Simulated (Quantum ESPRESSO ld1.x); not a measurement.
Species: the uranium ion U10+. Configuration: [Hg] 6p2. All-electron calculation, scalar-relativistic Kohn-Sham, LDA (Slater exchange, Perdew-Zunger correlation), spin-polarised, spherical densities, point nucleus; open shells are filled with parallel spins first. Program: ld1.x of Quantum ESPRESSO 7.5. Some entries of the table are withheld. Estimate them.

orbital,occ.,eigenvalue (eV),<r> (bohr)
1s up,1,-116172,0.01364
1s down,1,-116171,0.01364
2s up,1,-21841.8,0.05730
2s down,1,-21841.7,0.05730
2p up,3,-18165.4,0.05341
2p down,3,-18165.3,0.05341
3s up,1,-5624.49,0.1479
3s down,1,-5624.40,0.1479
3p up,3,-4604.63,0.1522
3p down,3,-4604.53,0.1522
3d up,5,-3721.71,0.1384
3d down,5,-3721.62,0.1384
4s up,1,-1541.01,0.3202
4s down,1,-1540.88,0.3202
4p up,3,-1207.82,0.3450
4p down,3,-1207.68,0.3450
4d up,5,-873.472,0.3579
4d down,5,-873.322,0.3579
4f up,7,-519.025,0.3540
4f down,7,-518.872,0.3540
5s up,1,-453.695,0.6632
5s down,1,-453.376,0.6631
5p up,3,(1),0.7440
5p down,3,(2),0.7434
5d up,5,(3),0.8600
5d down,5,(4),0.8576
6s up,1,-175.643,(5)
6s down,1,-173.738,(6)
6p up,2,-143.591,1.516
6p down,0,-141.430,1.515

Answer. 
(1) 5p up eigenvalue (eV): -349.356
(2) 5p down eigenvalue (eV): -348.992
(3) 5d up eigenvalue (eV): -239.067
(4) 5d down eigenvalue (eV): -238.510
(5) 6s up <r> (bohr): 1.333
(6) 6s down <r> (bohr): 1.329

The run behind this took 0.92 s of wall time on one thread (processor not recorded).
